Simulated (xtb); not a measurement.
xtb input (GFN2-xTB):

```bash
xtb mol.xyz --gfn 2 --ohess tight --chrg 0 --uhf 1
```
mol.xyz:
```
5

Cd    -1.49888587    -0.90741559    -1.25753120
C      0.20408520     0.14720910     0.18146014
H      0.72667158    -0.64708498     0.67947380
H     -0.31446052     0.78775125     0.90426654
H      0.86411631     0.64587399    -0.51090287
```

End of the output:

```
   ------------------------------------------------------------------------
    298.15    0.495250E-02    0.366910E-01    0.302626E-01    0.642841E-02
   ------------------------------------------------------------------------

         :::::::::::::::::::::::::::::::::::::::::::::::::::::
         ::                  THERMODYNAMIC                  ::
         :::::::::::::::::::::::::::::::::::::::::::::::::::::
         :: total free energy          -4.148526982821 Eh   ::
         ::.................................................::
         :: total energy               -4.154955393761 Eh   ::
         :: zero point energy           0.031738469401 Eh   ::
         :: G(RRHO) w/o ZPVE           -0.025310058461 Eh   ::
         :: G(RRHO) contrib.            0.006428410940 Eh   ::
         :::::::::::::::::::::::::::::::::::::::::::::::::::::

optimized geometry written to: xtbopt.xyz

           -------------------------------------------------
          | TOTAL ENERGY               -4.154955393761 Eh   |
          | TOTAL ENTHALPY             -4.118264419641 Eh   |
          | TOTAL FREE ENERGY          -4.148526982821 Eh   |
          | GRADIENT NORM               0.000179427502 Eh/α |
          | HOMO-LUMO GAP               5.590644254554 eV   |
           -------------------------------------------------

------------------------------------------------------------------------
------------------------------------------------------------------------
 total:
 SCF:
 ANC optimizer:
 analytical hessian:
```
